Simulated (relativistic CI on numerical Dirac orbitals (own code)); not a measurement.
**Calculated levels, Cf71+**

Computed by Dirac-Coulomb-Breit CI, separate exchange-only KLI orbitals for each configuration, model QED, unscaled Slater integrals (own radial code, finite nucleus).

CI space (outside the closed core [Ne]): 3s²3p⁶3d⁹, 3s²3p⁵3d¹⁰, 3s3p⁶3d¹⁰, 3s²3p⁶3d⁸4s, 3s²3p⁶3d⁸4p, 3s²3p⁴3d¹⁰4s, 3s²3p⁶3d⁸4d, 3s²3p⁵3d⁹4s, 3s²3p⁶3d⁸4f, 3s²3p⁴3d¹⁰4p, 3s²3p⁴3d¹⁰4d, 3s²3p⁵3d⁹4p, 3s²3p⁶3d⁷4s², 3s3p⁵3d¹⁰4s, 3s²3p⁶3d⁷4s4p, 3s²3p⁵3d⁹4d, 3s3p⁵3d¹⁰4p, 3s²3p⁶3d⁸5s, 3s²3p⁶3d⁷4s4d, 3s²3p⁵3d⁹4f, 3s²3p⁶3d⁷4p², 3s3p⁶3d⁹4s, 3s²3p⁵3d⁸4s², 3s3p⁵3d¹⁰4d, 3s²3p⁶3d⁸5p, 3s²3p⁶3d⁷4p4d, 3p⁶3d¹⁰4s, 3s²3p⁶3d⁸5d, 3s²3p⁵3d⁸4s4p, 3s3p⁶3d⁹4p, 3s²3p⁶3d⁸5f, 3s²3p⁶3d⁸5g, 3s²3p⁶3d⁷4d², 3p⁶3d¹⁰4p, 3s²3p⁵3d⁸4s4d, 3s²3p⁵3d⁸4p². Levels of other configurations are missing.

The lowest level is 3s²3p⁶3d⁹ ²D5/2, with 100 % of that term; Hund's rules for 3s²3p⁶3d⁹ give ²D with J = 5/2, in agreement.

| No. | Configuration | Term | J | E (eV) | % | Next component (%) | jj configuration (%) |
| --- | --- | --- | --- | --- | --- | --- | --- |
| 1 | 3s²3p⁶3d⁹ | ²D | 5/2 | 0.00 | 100 |  | 3d5/2^5 (100) |
| 2 | 3s²3p⁶3d⁹ | ²D | 3/2 | 255.51 | 100 |  | 3d3/2^3 3d5/2^6 (100) |
| 3 | 3s²3p⁵3d¹⁰ | ²P° | 3/2 | 819.84 | 100 |  | 3p3/2^3 (100) |
| 4 | 3s²3p⁵3d¹⁰ | ²P° | 1/2 | 2120.19 | 100 |  | 3p1/2 3p3/2^4 (100) |
| 5 | 3s3p⁶3d¹⁰ | ²S | 1/2 | 2504.48 | 100 |  | 3s (100) |
| 6 | 3s²3p⁶3d⁸4s | ⁴F | 9/2 | 3146.96 | 83 | 17 ²G | 3d5/2^4 4s (100) |
| 7 | 3s²3p⁶3d⁸4s | ²F | 7/2 | 3151.63 | 61 | 22 ⁴F | 3d5/2^4 4s (100) |
| 8 | 3s²3p⁶3d⁸4s | ²D | 5/2 | 3161.50 | 48 | 44 ⁴P | 3d5/2^4 4s (100) |
| 9 | 3s²3p⁶3d⁸4s | ²D | 3/2 | 3163.96 | 49 | 35 ²P | 3d5/2^4 4s (100) |
| 10 | 3s²3p⁶3d⁸4s | ²S | 1/2 | 3193.17 | 56 | 30 ⁴P | 3d5/2^4 4s (100) |
| 11 | 3s²3p⁶3d⁸4p | ⁴D° | 7/2 | 3307.17 | 45 | 25 ²F° | 3d5/2^4 4p1/2 (100) |
| 12 | 3s²3p⁶3d⁸4p | ²G° | 9/2 | 3309.09 | 41 | 26 ⁴G° | 3d5/2^4 4p1/2 (100) |
| 13 | 3s²3p⁶3d⁸4p | ²P° | 3/2 | 3321.05 | 30 | 29 ²D° | 3d5/2^4 4p1/2 (100) |
| 14 | 3s²3p⁶3d⁸4p | ²F° | 5/2 | 3322.09 | 39 | 30 ²D° | 3d5/2^4 4p1/2 (100) |
| 15 | 3s²3p⁶3d⁸4p | ²P° | 1/2 | 3352.32 | 66 | 24 ⁴D° | 3d5/2^4 4p1/2 (100) |
| 16 | 3s²3p⁶3d⁸4s | ⁴F | 7/2 | 3402.09 | 76 | 24 ²F | 3d3/2^3 3d5/2^5 4s (100) |
| 17 | 3s²3p⁶3d⁸4s | ⁴F | 5/2 | 3403.50 | 63 | 36 ²F | 3d3/2^3 3d5/2^5 4s (100) |
| 18 | 3s²3p⁶3d⁸4s | ⁴P | 5/2 | 3416.30 | 49 | 23 ²F | 3d3/2^3 3d5/2^5 4s (100) |
| 19 | 3s²3p⁶3d⁸4s | ⁴P | 3/2 | 3417.66 | 28 | 27 ²P | 3d3/2^3 3d5/2^5 4s (100) |
| 20 | 3s²3p⁶3d⁸4s | ²G | 9/2 | 3422.15 | 83 | 17 ⁴F | 3d3/2^3 3d5/2^5 4s (100) |
| 21 | 3s²3p⁶3d⁸4s | ²G | 7/2 | 3423.51 | 82 | 15 ²F | 3d3/2^3 3d5/2^5 4s (100) |
| 22 | 3s²3p⁶3d⁸4s | ⁴P | 3/2 | 3424.71 | 63 | 33 ²P | 3d3/2^3 3d5/2^5 4s (100) |
| 23 | 3s²3p⁶3d⁸4s | ²P | 1/2 | 3427.80 | 67 | 33 ⁴P | 3d3/2^3 3d5/2^5 4s (100) |
| 24 | 3s²3p⁶3d⁸4p | ⁴G° | 7/2 | 3561.97 | 54 | 19 ²G° | 3d3/2^3 3d5/2^5 4p1/2 (100) |
| 25 | 3s²3p⁶3d⁸4p | ⁴F° | 5/2 | 3563.42 | 38 | 28 ⁴D° | 3d3/2^3 3d5/2^5 4p1/2 (100) |
| 26 | 3s²3p⁶3d⁸4p | ²D° | 3/2 | 3575.90 | 26 | 23 ⁴D° | 3d3/2^3 3d5/2^5 4p1/2 (100) |
| 27 | 3s²3p⁶3d⁸4p | ²D° | 5/2 | 3578.07 | 28 | 25 ²F° | 3d3/2^3 3d5/2^5 4p1/2 (100) |
| 28 | 3s²3p⁶3d⁸4p | ²H° | 9/2 | 3581.31 | 62 | 29 ²G° | 3d3/2^3 3d5/2^5 4p1/2 (100) |
| 29 | 3s²3p⁶3d⁸4p | ⁴P° | 1/2 | 3582.61 | 52 | 28 ⁴D° | 3d3/2^3 3d5/2^5 4p1/2 (100) |
| 30 | 3s²3p⁶3d⁸4p | ²F° | 7/2 | 3585.33 | 53 | 33 ²G° | 3d3/2^3 3d5/2^5 4p1/2 (100) |
| 31 | 3s²3p⁶3d⁸4p | ⁴D° | 3/2 | 3588.12 | 42 | 31 ²P° | 3d3/2^3 3d5/2^5 4p1/2 (100) |
| 32 | 3s²3p⁶3d⁸4s | ⁴F | 3/2 | 3665.76 | 64 | 30 ²D | 3d3/2^2 3d5/2^6 4s (100) |
| 33 | 3s²3p⁶3d⁸4s | ²F | 5/2 | 3667.67 | 37 | 30 ²D | 3d3/2^2 3d5/2^6 4s (100) |
| 34 | 3s²3p⁶3d⁸4s | ²S | 1/2 | 3702.60 | 44 | 36 ⁴P | 3d3/2^2 3d5/2^6 4s (100) |
| 35 | 3s²3p⁶3d⁸4p | ⁴G° | 11/2 | 3777.98 | 83 | 17 ²H° | 3d5/2^4 4p3/2 (100) |
| 36 | 3s²3p⁶3d⁸4p | ²D° | 5/2 | 3782.44 | 58 | 21 ²F° | 3d5/2^4 4p3/2 (99) |
| 37 | 3s²3p⁶3d⁸4p | ⁴F° | 9/2 | 3782.47 | 57 | 38 ²G° | 3d5/2^4 4p3/2 (99) |
| 38 | 3s²3p⁶3d⁸4p | ²F° | 7/2 | 3782.73 | 53 | 32 ⁴D° | 3d5/2^4 4p3/2 (99) |
| 39 | 3s²3p⁶3d⁸4p | ²D° | 5/2 | 3792.15 | 56 | 25 ⁴P° | 3d5/2^4 4p3/2 (99) |
| 40 | 3s²3p⁶3d⁸4p | ²F° | 7/2 | 3796.86 | 47 | 42 ⁴D° | 3d5/2^4 4p3/2 (100) |
| 41 | 3s²3p⁶3d⁸4p | ²P° | 1/2 | 3797.04 | 60 | 25 ²S° | 3d5/2^4 4p3/2 (99) |
| 42 | 3s²3p⁶3d⁸4p | ²P° | 3/2 | 3798.42 | 51 | 27 ²D° | 3d5/2^4 4p3/2 (99) |
| 43 | 3s²3p⁶3d⁸4p | ⁴G° | 5/2 | 3825.21 | 47 | 38 ²F° | 3d3/2^2 3d5/2^6 4p1/2 (100) |
| 44 | 3s²3p⁶3d⁸4p | ²P° | 3/2 | 3826.57 | 55 | 15 ²D° | 3d5/2^4 4p3/2 (99) |
| 45 | 3s²3p⁶3d⁸4p | ²D° | 3/2 | 3832.65 | 42 | 30 ⁴F° | 3d3/2^2 3d5/2^6 4p1/2 (100) |
| 46 | 3s²3p⁶3d⁸4p | ²P° | 1/2 | 3863.89 | 56 | 32 ⁴D° | 3d3/2^2 3d5/2^6 4p1/2 (100) |
| 47 | 3s²3p⁵3d⁹4s | ⁴F° | 9/2 | 3937.42 | 99 |  | 3p3/2^3 3d5/2^5 4s (99) |
| 48 | 3s²3p⁵3d⁹4s | ²F° | 7/2 | 3944.51 | 73 | 26 ⁴F° | 3p3/2^3 3d5/2^5 4s (99) |
| 49 | 3s²3p⁵3d⁹4s | ²D° | 5/2 | 3955.36 | 49 | 40 ⁴P° | 3p3/2^3 3d5/2^5 4s (98) |
| 50 | 3s²3p⁵3d⁹4s | ²D° | 3/2 | 3957.56 | 52 | 31 ²P° | 3p3/2^3 3d5/2^5 4s (99) |
| 51 | 3s²3p⁵3d⁹4s | ⁴D° | 7/2 | 3977.60 | 73 | 23 ²F° | 3p3/2^3 3d5/2^5 4s (98) |
| 52 | 3s²3p⁵3d⁹4s | ²D° | 5/2 | 3983.53 | 57 | 23 ²F° | 3p3/2^3 3d5/2^5 4s (98) |
| 53 | 3s²3p⁶3d⁸4d | ⁴P | 5/2 | 3993.89 | 37 | 28 ⁴D | 3d5/2^4 4d3/2 (96) |
| 54 | 3s²3p⁵3d⁹4s | ²P° | 1/2 | 3995.58 | 78 | 11 ⁴P° | 3p3/2^3 3d5/2^5 4s (98) |
| 55 | 3s²3p⁵3d⁹4s | ²P° | 3/2 | 3995.64 | 63 | 26 ⁴P° | 3p3/2^3 3d5/2^5 4s (98) |
| 56 | 3s²3p⁶3d⁸4d | ⁴F | 7/2 | 3999.26 | 30 | 29 ⁴D | 3d5/2^4 4d3/2 (97) |
| 57 | 3s²3p⁶3d⁸4d | ²H | 11/2 | 4001.24 | 46 | 29 ⁴H | 3d5/2^4 4d3/2 (100) |
| 58 | 3s²3p⁶3d⁸4d | ⁴G | 9/2 | 4004.50 | 31 | 31 ²G | 3d5/2^4 4d3/2 (98) |
| 59 | 3s²3p⁶3d⁸4d | ²D | 3/2 | 4010.29 | 45 | 23 ⁴D | 3d5/2^4 4d3/2 (96) |
| 60 | 3s²3p⁶3d⁸4d | ²F | 5/2 | 4012.07 | 39 | 20 ²D | 3d5/2^4 4d3/2 (97) |
| 61 | 3s²3p⁶3d⁸4d | ²G | 7/2 | 4018.48 | 41 | 28 ²F | 3d5/2^4 4d3/2 (100) |
| 62 | 3s²3p⁶3d⁸4d | ⁴P | 1/2 | 4019.32 | 35 | 35 ²P | 3d5/2^4 4d3/2 (98) |
| 63 | 3s²3p⁶3d⁸4p | ⁴G° | 9/2 | 4033.69 | 68 | 25 ²G° | 3d3/2^3 3d5/2^5 4p3/2 (100) |
| 64 | 3s²3p⁶3d⁸4p | ⁴D° | 5/2 | 4034.37 | 46 | 36 ²F° | 3d3/2^3 3d5/2^5 4p3/2 (99) |
| 65 | 3s²3p⁶3d⁸4p | ⁴F° | 7/2 | 4036.46 | 57 | 20 ²G° | 3d3/2^3 3d5/2^5 4p3/2 (99) |
| 66 | 3s²3p⁶3d⁸4p | ⁴D° | 3/2 | 4036.57 | 47 | 43 ²D° | 3d3/2^3 3d5/2^5 4p3/2 (98) |
| 67 | 3s²3p⁶3d⁸4p | ⁴P° | 5/2 | 4046.64 | 44 | 23 ²D° | 3d3/2^3 3d5/2^5 4p3/2 (99) |
| 68 | 3s²3p⁶3d⁸4d | ²D | 3/2 | 4047.15 | 59 | 22 ⁴F | 3d5/2^4 4d3/2 (98) |
| 69 | 3s²3p⁶3d⁸4p | ⁴D° | 7/2 | 4048.17 | 44 | 25 ²G° | 3d3/2^3 3d5/2^5 4p3/2 (99) |
| 70 | 3s²3p⁶3d⁸4p | ²D° | 3/2 | 4050.39 | 34 | 34 ²P° | 3d3/2^3 3d5/2^5 4p3/2 (99) |

Energies count from the lowest computed level; ° marks odd parity. Filled j subshells are mostly left out of the jj labels.

The mean weight of the leading LS term, summed over parents, in these 70 levels is 56 %, and that of the leading jj configuration (from the same eigenvectors) 99 %, so jj coupling describes them better and the LS labels are nominal.

At this charge energies of transitions that change n are usually good to better than 1 %, and those within a shell (Δn = 0) to a few per cent.

LS names give the leading component of a level, which can be under half, so a name can repeat, a term be missing and a line seem to break the LS rules.

Timing: the calculation behind this took 3.6 s of wall time on one thread (processor not recorded).
